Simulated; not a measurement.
The same molecule with X = O, S, Se. PBE0-D4/def2-TZVP geometries, multiplicity 1. Each molecule was computed in one conformer, which needn't be the lowest.

Scalar relativity is left out up to krypton.

```json
{"X": "S", "molecule": "`BSC=C`", "mean X–B bond length / Å": "1.756", "mean X–C bond length / Å": "1.756", "HOMO energy (PBE/def2-TZVPP) / eV": "-6.28", "HOMO–LUMO gap (B3LYP/def2-TZVPP) / eV": "5.48", "size of the dipole moment (B3LYP/def2-TZVPP) / D": "1.28"}
{"X": "Se", "molecule": "`B[Se]C=C`", "mean X–B bond length / Å": "1.889", "mean X–C bond length / Å": "1.901", "HOMO energy (PBE/def2-TZVPP) / eV": "-6.13", "HOMO–LUMO gap (B3LYP/def2-TZVPP) / eV": "5.23", "size of the dipole moment (B3LYP/def2-TZVPP) / D": "1.17"}
```

Question: Give the row for X = O, `BOC=C`. (Best estimate.)

Answer: The calculation gave: 
```
X  molecule  mean X–B bond length / Å  mean X–C bond length / Å  HOMO energy (PBE/def2-TZVPP) / eV  HOMO–LUMO gap (B3LYP/def2-TZVPP) / eV  size of the dipole moment (B3LYP/def2-TZVPP) / D
O   `BOC=C`                     1.350                     1.366                              -6.43                                   6.21                                              1.08
```

From O to Se the mean X–B bond length rises at each step, by 0.539 Å in all; the mean X–C bond length rises at each step, by 0.535 Å in all; the HOMO energy (PBE/def2-TZVPP) rises at each step, by 0.30 eV in all; the HOMO–LUMO gap (B3LYP/def2-TZVPP) falls at each step, by 0.98 eV in all. Bonds lengthen as the atom grows down the group. Dipoles are sizes alone, and their direction can turn along the series.

B3LYP here is the variant with VWN-RPA as its local correlation; programs differ in this.

Spin–orbit coupling is left out; it splits and shifts lone-pair levels of the heavy atoms by tenths of an eV.

Positive LUMOs are unbound, so they and the gaps depend on the basis.

Wall times of runs on species here (9 atoms): PBE0-D4/def2-TZVPP single point (3 runs), 0.9 to 3.9 s each; PBE0-D4/def2-TZVP relaxation (3 runs), 6 to 31 s each; PBE0-D4/def2-TZVP vibrational analysis (3 runs), 33 s to 2.9 min each. They ran on 2 to 4 threads of AMD EPYC 7B13 or Arm Neoverse V2 (where recorded). Some hosts were shared, and the program was a development build.
